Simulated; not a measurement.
```yaml
crystal:
  periodic: [false, false, false]
  atoms:
    - {symbol: In, position_ang: [0.620525, 2.092103, -1.147185]}
    - {symbol: Cl, position_ang: [2.998732, 2.179822, -0.329003]}
    - {symbol: Cl, position_ang: [0.264963, 3.846926, -1.932945]}
    - {symbol: O, position_ang: [-0.244934, 0.581804, -1.048810]}
    - {symbol: C, position_ang: [0.026562, -0.925431, -0.098072]}
    - {symbol: C, position_ang: [-1.007975, -1.592187, -0.405275]}
    - {symbol: C, position_ang: [0.292285, -0.188581, 1.293917]}
    - {symbol: H, position_ang: [0.551917, -1.119348, -0.590410]}
    - {symbol: H, position_ang: [-2.392497, -1.190466, -0.032991]}
    - {symbol: H, position_ang: [-0.981067, -2.251091, 0.085727]}
    - {symbol: H, position_ang: [-1.240794, -1.411794, -1.187498]}
    - {symbol: H, position_ang: [1.383652, 0.223708, 1.421159]}
    - {symbol: H, position_ang: [-0.611530, 0.357104, 1.894368]}
    - {symbol: H, position_ang: [0.399143, -1.404858, 1.820401]}
basis:
  gaussian: {orbitals: STO-3G}
total_charge: 1
magnetization: {spin_polarized: false, initial_magnetization: 1}
hamiltonian: {xc: {name: HSE06}, dispersion: d3bj}
scf: {lower_state_search: light}
```

```sh
$ dft run in.yaml --threads 2 --pin off --events-out ev --progress --plain --max-ram 32768MiB --backend cpu
```

Output, abridged:

```
Functional definition: HSE06
953 factors; integrals over basis functions are off by at most 5.8e-5 eV
108 factors; integrals over basis functions are off by at most 1.9e-7 eV
mean field evaluation 1: about -184606.7735 eV, gradient 7.2e1 eV
mean field evaluation 2: about -184606.7490 eV, gradient 7.2e1 eV
mean field evaluation 4: about -184603.1234 eV, gradient 7.4e1 eV
mean field evaluation 8: about -184629.3698 eV, gradient 5.3e0 eV
mean field evaluation 16: about -184629.5791 eV, gradient 1.8e0 eV
mean field evaluation 32: about -184629.6969 eV, gradient 1.6e-5 eV
mean field evaluation 64: about -184618.3291 eV, gradient 4.5e1 eV
mean field evaluation 96: about -184628.9199 eV, gradient 5.9e0 eV
mean field -184629.69687702 eV, -6785.0162137273 hartree, gradient 5.1e-6 eV, S^2 0.750000; 8 other end points of the search recorded, 0 dependent functions left out
reference -184629.69690730 eV, -6785.0162148400 hartree; 58, 57 occupied and 14, 15 virtual orbitals, 953 factors
Total energy: -184629.99219805 eV, -6785.0270665749 hartree
```

Hardware: 2 threads of AMD EPYC 7R13 on a shared host. Wall time 18 s.

HSE06 is defined as in plane-wave codes, on full-range PBE exchange.

With spin_polarized false and unpaired electrons the run is restricted open-shell.
